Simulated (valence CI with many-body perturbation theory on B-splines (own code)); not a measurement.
**Ac XVII: E2, M1 decay**

Level of theory: configuration interaction combined with many-body perturbation theory (CI+MBPT): five valence electrons over a frozen Dirac-Fock core [Xe] 4f14, radial functions for each j: 7 s, 7 p, 8 d, 6 f, 4 g, 1 h, with the one-electron correlation potential Σ1 (screened to all orders), the two-electron term Σ2, the three-electron term Σ3, Breit, model QED; selected single and double excitations, second order for the rest, scaled by the run's own slope (own B-spline code, finite nucleus).

No measured spectrum was set against this ion. As an estimate, terms of the open shell hold to 2 to 4 % of their energy, and close levels can change places. Among the levels kept, up to 800 cm⁻¹ of a level comes from second order outside the variational space, and about a tenth of that is noise between levels of different J, which matters for small intervals. Excitations out of the core, of the other parity, are not computed and may begin above about 67.5 eV (a cautious bound); beyond it only levels of the ground parity were kept, without lifetimes.

Lines 1 to 50 of 120 in falling wavelength, among levels below 544560 cm⁻¹, chosen from the decays that carry over 1 % of a level's rate. Wavelengths and rates use the calculated energies, so an error of 2000 cm⁻¹ moves a line at 1116 nm by 22 % and its rate by three times that or more. Electric multipoles are in the length gauge, E1 and E2 with the static RPA response of the core. S is in atomic units (e²a₀⁴ for E2 and M2, e²a₀⁶ for E3), for M1 in squared Bohr magnetons. Weak lines are less certain than strong ones. Lines between different terms over intervals too small for the method are left out, as are lines whose strength nearly cancels.

Levels are named by their leading jj configuration (3d3/2^4 stands for four electrons in 3d with j = 3/2), which in mixed levels can hold well under half, so a name can repeat and another be missing. Letters in brackets count levels of one name in rising energy.

```tsv
λ vac (nm)	Upper	Lower	Type	A (s⁻¹)	S (a.u.)
2299	(5d3/2^3 5d5/2^2) J=11/2	(5d3/2^3 5d5/2^2) J=7/2 [a]	E2	2.41e-07	1.65e-02
1867	(5d3/2^3 5d5/2^2) J=9/2	(5d3/2^3 5d5/2^2) J=11/2	M1	1.68e+00	4.06e+00
1116	(5d3/2^3 5d5/2^2) J=7/2 [b]	(5d3/2^3 5d5/2^2) J=5/2 [b]	M1	5.93e+00	2.44e+00
1030	(5d3/2^3 5d5/2^2) J=9/2	(5d3/2^3 5d5/2^2) J=7/2 [a]	M1	1.18e+01	4.79e+00
910.8	(5d3/2^3 5d5/2^2) J=5/2 [b]	(5d3/2^3 5d5/2^2) J=3/2 [a]	M1	1.38e+01	2.32e+00
701.4	(5d3/2^3 5d5/2^2) J=1/2	(5d3/2^3 5d5/2^2) J=3/2 [a]	M1	8.62e+01	2.21e+00
532.1	(5d3/2^2 5d5/2^3) J=1/2 [a]	(5d3/2^3 5d5/2^2) J=3/2 [b]	M1	7.11e+01	7.94e-01
518.3	(5d3/2^3 5d5/2^2) J=7/2 [a]	(5d3/2^3 5d5/2^2) J=5/2 [a]	M1	8.66e+01	3.58e+00
457.5	(5d3/2^3 5d5/2^2) J=7/2 [b]	(5d3/2^3 5d5/2^2) J=7/2 [a]	M1	2.88e+01	8.17e-01
400.6	(5d3/2^2 5d5/2^3) J=5/2 [b]	(5d3/2^3 5d5/2^2) J=3/2 [b]	M1	9.86e+01	1.41e+00
391.7	(5d3/2^3 5d5/2^2) J=3/2 [b]	(5d3/2^3 5d5/2^2) J=1/2	M1	2.42e+01	2.15e-01
384.4	(5d3/2^2 5d5/2^3) J=1/2 [b]	(5d3/2^2 5d5/2^3) J=3/2 [a]	M1	1.60e+02	6.75e-01
370.1	(5d3/2^2 5d5/2^3) J=9/2 [c]	(5d3/2^2 5d5/2^3) J=9/2 [b]	M1	1.57e+02	2.95e+00
368.8	(5d3/2^2 5d5/2^3) J=7/2 [b]	(5d3/2^2 5d5/2^3) J=7/2 [a]	M1	5.86e+01	8.72e-01
347.1	(5d3/2^3 5d5/2^2) J=3/2 [b]	(5d3/2^3 5d5/2^2) J=5/2 [b]	M1	5.96e+01	3.69e-01
310.7	(5d3/2^3 5d5/2^2) J=5/2 [b]	(5d3/2^3 5d5/2^2) J=5/2 [a]	M1	4.90e+02	3.27e+00
287.1	(5d3/2^2 5d5/2^3) J=3/2 [c]	(5d3/2^2 5d5/2^3) J=1/2 [b]	M1	1.06e+02	3.71e-01
279.4	(5d3/2^2 5d5/2^3) J=9/2 [a]	(5d3/2^3 5d5/2^2) J=7/2 [b]	M1	3.02e+02	2.45e+00
255.8	(5d3/2^2 5d5/2^3) J=7/2 [a]	(5d3/2^3 5d5/2^2) J=5/2 [b]	M1	5.96e+02	2.96e+00
255.4	(5d3/2^2 5d5/2^3) J=5/2 [c]	(5d3/2^3 5d5/2^2) J=3/2 [b]	M1	7.31e+02	2.71e+00
251.3	(5d3/2^3 5d5/2^2) J=3/2 [b]	(5d3/2^3 5d5/2^2) J=3/2 [a]	M1	1.55e+02	3.64e-01
243.7	(5d3/2^3 5d5/2^2) J=5/2 [a]	(5d3/2^4 5d5/2) J=5/2	M1	2.68e+03	8.62e+00
241.1	(5d3/2^2 5d5/2^3) J=5/2 [a]	(5d3/2^3 5d5/2^2) J=7/2 [a]	M1	5.78e+02	1.80e+00
236.5	(5d3/2^2 5d5/2^3) J=7/2 [a]	(5d3/2^3 5d5/2^2) J=9/2	M1	8.72e+02	3.42e+00
232.9	(5d3/2^2 5d5/2^3) J=3/2 [b]	(5d3/2^2 5d5/2^3) J=5/2 [a]	M1	1.26e+02	2.36e-01
225.6	(5d3/2^2 5d5/2^3) J=1/2 [a]	(5d3/2^3 5d5/2^2) J=1/2	M1	1.72e+03	1.46e+00
224.4	(5d3/2 5d5/2^4) J=7/2 [a]	(5d3/2^2 5d5/2^3) J=5/2 [c]	M1	5.18e+02	1.74e+00
223.8	(5d3/2^2 5d5/2^3) J=3/2 [c]	(5d3/2^2 5d5/2^3) J=5/2 [c]	M1	6.32e+01	1.05e-01
223.2	(5d3/2^2 5d5/2^3) J=5/2 [b]	(5d3/2^3 5d5/2^2) J=7/2 [b]	M1	4.36e+02	1.08e+00
220.2	(5d3/2^2 5d5/2^3) J=11/2	(5d3/2^3 5d5/2^2) J=9/2	M1	3.93e+02	1.87e+00
212.3	(5d3/2 5d5/2^4) J=5/2 [a]	(5d3/2^2 5d5/2^3) J=3/2 [a]	M1	6.99e+02	1.49e+00
206.1	(5d3/2^2 5d5/2^3) J=3/2 [a]	(5d3/2^3 5d5/2^2) J=1/2	M1	2.64e+02	3.43e-01
205.7	(5d3/2 5d5/2^4) J=7/2 [a]	(5d3/2^2 5d5/2^3) J=9/2 [b]	M1	5.52e+02	1.43e+00
205.3	(5d3/2^2 5d5/2^3) J=9/2 [c]	(5d3/2^2 5d5/2^3) J=11/2	M1	3.27e+01	1.05e-01
198.7	(5d3/2^2 5d5/2^3) J=7/2 [c]	(5d3/2^2 5d5/2^3) J=5/2 [a]	M1	4.01e+01	9.33e-02
197.0	(5d3/2^2 5d5/2^3) J=11/2	(5d3/2^3 5d5/2^2) J=11/2	M1	2.24e+03	7.61e+00
193.1	(5d3/2^2 5d5/2^3) J=3/2 [a]	(5d3/2^3 5d5/2^2) J=5/2 [b]	M1	1.15e+03	1.22e+00
192.4	(5d3/2^2 5d5/2^3) J=7/2 [a]	(5d3/2^3 5d5/2^2) J=7/2 [a]	M1	1.35e+03	2.84e+00
187.6	(5d3/2^2 5d5/2^3) J=9/2 [a]	(5d3/2^3 5d5/2^2) J=11/2	M1	8.80e+02	2.15e+00
186.0	(5d3/2^2 5d5/2^3) J=5/2 [b]	(5d3/2^3 5d5/2^2) J=5/2 [b]	M1	1.87e+03	2.67e+00
182.0	(5d3/2^2 5d5/2^3) J=9/2 [b]	(5d3/2^3 5d5/2^2) J=7/2 [b]	M1	4.69e+02	1.05e+00
174.7	(5d3/2^2 5d5/2^3) J=7/2 [b]	(5d3/2^3 5d5/2^2) J=7/2 [b]	M1	4.67e+02	7.39e-01
173.5	(5d3/2^2 5d5/2^3) J=9/2 [a]	(5d3/2^3 5d5/2^2) J=7/2 [a]	M1	1.35e+03	2.60e+00
170.7	(5d3/2^2 5d5/2^3) J=1/2 [a]	(5d3/2^3 5d5/2^2) J=3/2 [a]	M1	2.90e+03	1.07e+00
170.2	(5d3/2 5d5/2^4) J=7/2 [a]	(5d3/2^2 5d5/2^3) J=5/2 [b]	M1	1.55e+03	2.26e+00
169.9	(5d3/2^2 5d5/2^3) J=3/2 [c]	(5d3/2^2 5d5/2^3) J=5/2 [b]	M1	6.99e+01	5.08e-02
169.5	(5d3/2^2 5d5/2^3) J=5/2 [c]	(5d3/2^3 5d5/2^2) J=7/2 [b]	M1	1.43e+03	1.55e+00
167.2	(5d3/2 5d5/2^4) J=5/2 [a]	(5d3/2^2 5d5/2^3) J=7/2 [a]	M1	2.48e+03	2.58e+00
166.0	(5d3/2^2 5d5/2^3) J=13/2	(5d3/2^3 5d5/2^2) J=11/2	M1	5.63e+02	1.34e+00
165.7	(5d3/2^3 5d5/2^2) J=7/2 [a]	(5d3/2^4 5d5/2) J=5/2	M1	1.51e+03	2.04e+00
```

Time and hardware: the calculation behind this took 25 min on one thread of Intel Xeon at 2.3 GHz. The host was shared with other jobs.
